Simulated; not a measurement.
Stepwise reaction of `CB(C)[SiH3]` with water, as a gas-phase model of exchange steps in deposition or etching. ΔE in kJ/mol.

Calculated with an electronic-structure code (gas phase, PBE0-D4/def2-TZVP geometries, no zero-point term in ΔE). CCSD(T)/CBS adds triple-zeta CCSD(T) − MP2 to the extrapolated MP2 energy (def2 sets, frozen cores). This one scheme is used for every species. DFT in def2-TZVPP. B3LYP here is the variant with VWN-RPA as its local correlation; programs differ in this. One conformer a species, not always the lowest.

| step | reaction | PBE-D4 | B3LYP-D4 | ωB97M-V | CCSD(T)/CBS |
| --- | --- | --- | --- | --- | --- |
| 1 | `CB(C)[SiH3]` + H₂O → `CB(O)[SiH3]` + CH₄ | -141.2 | -145.9 | -143.6 | -138.0 |

Question: Give the row of step 2, `CB(O)[SiH3]` + H₂O → `OB(O)[SiH3]` + CH₄. (An estimate is asked.)

Answer: The calculation gave: 
```
step                                   reaction  PBE-D4  B3LYP-D4  ωB97M-V  CCSD(T)/CBS
   2  `CB(O)[SiH3]` + H₂O → `OB(O)[SiH3]` + CH₄  -118.5    -127.4   -124.0       -119.4
```

Question: By hand: ΔE of the 2 steps together at CCSD(T)/CBS.

Answer: (-138.0) + (-119.4) = -257.4 kJ/mol, or -128.7 kJ/mol a step.

In ΔE each step is higher than the one before. All are downhill at CCSD(T)/CBS. PBE-D4 differs from CCSD(T)/CBS by -3.2 to 0.9 kJ/mol a step. Isolated molecules leave out the surface, adducts and barriers. Largest T1 diagnostic: 0.014.

Wall-clock times of runs on species here (3 to 13 atoms): PBE-D4/def2-TZVPP single point (5 runs), 0.25 to 3.7 s each; PBE0-D4/def2-TZVP vibrational analysis (5 runs), 0.8 s to 3.1 min each. They ran on 2 to 4 threads of Arm Neoverse V2 or Intel Xeon Platinum 8259CL (where recorded). Some hosts were shared with other jobs. The program was a development build.
